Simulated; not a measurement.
Trial structure: C2H8OSi (intended: SMILES CO[SiH2]C), force-field geometry of the drawing.

```xyz
12

C      1.6000     0.8029     0.4604
O      0.9182    -0.2907     1.0218
Si    -0.1258    -0.9738    -0.1795
C     -1.7353    -0.0276    -0.2323
H      2.2564     0.4845    -0.3805
H      2.2557     1.2435     1.2391
H      0.8956     1.6011     0.1342
H      0.5089    -0.9449    -1.5073
H     -0.4101    -2.3724     0.1732
H     -2.4153    -0.4984    -0.9714
H     -2.2083    -0.0477     0.7709
H     -1.5401     1.0234    -0.5284
```
Charge 0, spin multiplicity 1.

Task: Where does a relaxation with B3LYP (VWN5)/def2-TZVP, restricted take it?

Result: After 10 energy evaluations the energy has fallen by 5.72 kcal/mol and the intended bonds are there. The end point (C1): minimum.

Final geometry:
Bonds (Å): C1–O2 1.417, C1–H5 1.096, C1–H6 1.091, C1–H7 1.095, O2–Si3 1.650, Si3–C4 1.872, Si3–H8 1.490, Si3–H9 1.480, C4–H10 1.094, C4–H11 1.092, C4–H12 1.093; angles (°): O2–C1–H5 111.6, O2–C1–H6 108.2, O2–C1–H7 111.4, H5–C1–H6 108.5, H5–C1–H7 108.6, H6–C1–H7 108.4, C1–O2–Si3 125.1, O2–Si3–C4 113.0, O2–Si3–H8 109.4, O2–Si3–H9 105.3, C4–Si3–H8 108.9, C4–Si3–H9 110.5, H8–Si3–H9 109.7, Si3–C4–H10 109.9, Si3–C4–H11 111.3, Si3–C4–H12 111.8, H10–C4–H11 107.9, H10–C4–H12 107.5, H11–C4–H12 108.2.

Another start of this set ends 0.69 kcal/mol lower at this level (same bonds; that end against this one: another conformation, C–O–Si–C torsions 180° against 70°; Cs). Bonds are judged by distance (1.2 times the sum of covalent radii, 1.32 for bridging hydrogen, 1.5 where pieces are held stiffly; atoms across a flat four-ring of two O, N, S or halogen bridges, and doubly bridged s-block atoms, are not joined).
